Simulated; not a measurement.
The darmstadtium ion Ds27+, 83 electrons, occupied as [Xe] 4f14 5d(3/2: 4, 5/2: 5) 5f(5/2: 4, 7/2: 0) 6s2 (not the ground configuration). All-electron calculation, Dirac Kohn-Sham, relativistic LDA (MacDonald-Vosko exchange, VWN5 correlation), spin-unpolarised, spherical densities, finite nucleus; Fermi nuclear charge, rms radius 6.05 fm (estimated from 0.836 A^(1/3) + 0.57 fm). Program: a radial shooting solver on a logarithmic mesh with Libxc functionals.

Radial electron density D(r) = 4 pi r^2 rho(r):

| r (bohr) | D(r) (e/bohr) |
|---|---|
| 0.0008982 | 57.86 |
| 0.001188 | 76.76 |
| 0.00156 | 98.76 |
| 0.002048 | 123.6 |
| 0.002688 | 149.4 |
| 0.003528 | 172.9 |
| 0.004668 | 189.9 |
| 0.006127 | 194.9 |
| 0.008042 | 187.1 |
| 0.01056 | 172.3 |
| 0.01385 | 163.7 |
| 0.01833 | 175.6 |
| 0.02406 | 204.0 |
| 0.03158 | 221.6 |
| 0.04146 | 205.8 |
| 0.05441 | 183.9 |
| 0.072 | 203.0 |
| 0.0945 | 223.5 |
| 0.124 | 182.2 |
| 0.1628 | 151.9 |
| 0.2137 | 172.1 |
| 0.2805 | 136.0 |
| 0.3712 | 74.75 |
| 0.4872 | 61.55 |
| 0.6395 | 42.97 |
| 0.8394 | 16.50 |
| 1.102 | 3.133 |
| 1.458 | 0.1881 |
| 1.913 | 0.002553 |

D(r) has 4 maxima, at r = 0.00593, 0.0318, 0.0915, 0.219 bohr, and minima at 0.0139, 0.0562, 0.159 bohr, inside which lie 2.21, 10.62, 30.27 electrons.

Cost: the run behind this needed 0.12 s of wall time on one thread (processor not recorded).
